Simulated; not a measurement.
Ideal-gas functions of CH₄ClFSSi, SMILES `CS[SiH](F)Cl` at 600 K and 1 bar, from a frequency run at PBE0-D4/def2-TZVP.

Molar mass 130.65 g/mol, point group C1 (symmetry number 1), electronic degeneracy 1, moments of inertia 156.653, 288.891, 350.549 u Å². Harmonic wavenumbers (cm⁻¹, unscaled): 54, 105, 136, 197, 252, 340, 497, 583, 721, 793, 811, 903, 975, 992, 1350, 1468, 1475, 2285, 3075, 3172, 3173.

Use S(trans) = R[1.5 ln M + 2.5 ln T − 1.1517]; rotational temperatures θ = 24.2544 K / I; S(rot) = R[ln(√π/σ · √(T³/θAθBθC)) + 1.5]; for each mode x = 1.438777 ν̃/T, S = R[x/(eˣ − 1) − ln(1 − e⁻ˣ)] and H = RT x/(eˣ − 1); 1 cm⁻¹ = 0.0119627 kJ/mol; R = 8.31446 J/(mol·K).

Question: By hand: the entropy, in J/(mol·K).

Answer: Translation 184.2. Rotation: θ = 0.1548, 0.084, 0.0692 K, giving 126.2. Vibration, mode by mode: 25.32, 19.80, 17.67, 14.63, 12.63, 10.24, 7.33, 6.17, 4.73, 4.12, 3.98, 3.35, 2.92, 2.83, 1.43, 1.14, 1.13, 0.23, 0.04, 0.04, 0.04, in all 139.8. Electronic 0.0. Sum 450.2 J/(mol·K).

Question: By hand: H − E and G − E in kJ/mol, counted from the electronic energy.

Answer: Zero-point energy ½ × 23357 × 0.0119627 = 139.7; thermal vibration 39.8; translation, rotation and pV give 4 RT = 20.0. H − E = 199.5 kJ/mol, and G − E = 199.5 − 600 × 450.2/1000 = -70.6 kJ/mol.

Vibration gives 31 % of the entropy, 62.8 J/(mol·K) of it from the modes under 150 cm⁻¹: soft modes count most, and the harmonic formula is weakest for them. The sum counts one conformer and one mirror image; others add a mixing term.

Wall-clock times of runs on this molecule (9 atoms): PBE0-D4/def2-TZVP relaxation, 29 s; PBE0-D4/def2-TZVP vibrational analysis, 2.3 min. They ran on 4 threads of Arm Neoverse V1. The hosts were shared with other jobs. The program was a development build.
